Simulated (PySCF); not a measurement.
Computed shifts of a molecule C2H4N2OSi, PBE/pcSseg-1 run with PySCF, GIAO, gas phase, atoms alike by connectivity averaged where their shifts nearly agree, in ppm (number of nuclei): ²⁹Si: -3.5 (1). ¹³C: 203.0 (1), 178.7 (1). ¹⁵N: 464.6 (1), 312.9 (1). ¹H: 9.36 (1), 9.17 (1), 5.41 (1), 1.54 (1). References: ¹⁷O against H2O (σ = 334.3 ppm); ²⁹Si against TMS (σ = 335.4 ppm); ¹³C against TMS (σ = 182.0 ppm); ¹⁵N against NH3 (σ = 267.0 ppm); ¹H against TMS (σ = 31.49 ppm), references at their B3LYP-D3(BJ)/def2-TZVP geometries, non-relativistic. Geometry: r2SCAN-D4/def2-SVP. The values are those of a single conformer.

Task: Pick the molecule that these values belong to.
A. N#C/N=C/O[SiH3]
B. O[SiH]1N=CC=N1
C. O[Si@H]1C=NC=N1
D. N#C/C=N/[SiH2]O

Result: C, O[Si@H]1C=NC=N1
